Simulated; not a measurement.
Consider the substitution at a C–O bond: `C[O][Ga]([OH])[O]C` + `C[O][Ti]([OH])([O]C)[O]C` → `C[O][Ti]([O]C)([O]C)[O]C` + `C[O][Ga]([OH])[OH]`.

Isolated molecules relaxed with PBE0-D4/def2-TZVP; ΔE leaves out vibrations. CBS: MP2 limit from def2 TZ/QZ plus the TZ coupled-cluster correction, frozen cores. For Ga, Ti outer-core shells are correlated without core-valence functions, which leaves a few kJ/mol of doubt a bond. Scalar relativity is left out up to krypton. Each species was taken in one conformer, which may not be the lowest.

| level | ΔE (kJ/mol) |
| --- | --- |
| HF/def2-TZVPP | -13.9 |
| CCSD/def2-TZVPP | -14.8 |

(1) What does CCSD(T)/CBS give? (An estimate is asked.)

Largest T1 diagnostic among the species: 0.022, so the coupled-cluster value is less sure than usual.

Answers

(1) The program gave: -16.3 kJ/mol. The listed levels differ from it by 2.4, 1.5 kJ/mol.

CCSD(T)/CBS has its own doubt, a few kJ/mol and more with outer-core shells, so smaller differences from it don't rank the levels.

Wall-clock times of runs on species here: PBE0-D4/def2-TZVP relaxation (4 runs), 20 to 65 s each. They ran on one NVIDIA H100 GPU, with 2 to 5 threads of AMD EPYC 7R13. Shared hosts and GPUs; development build.
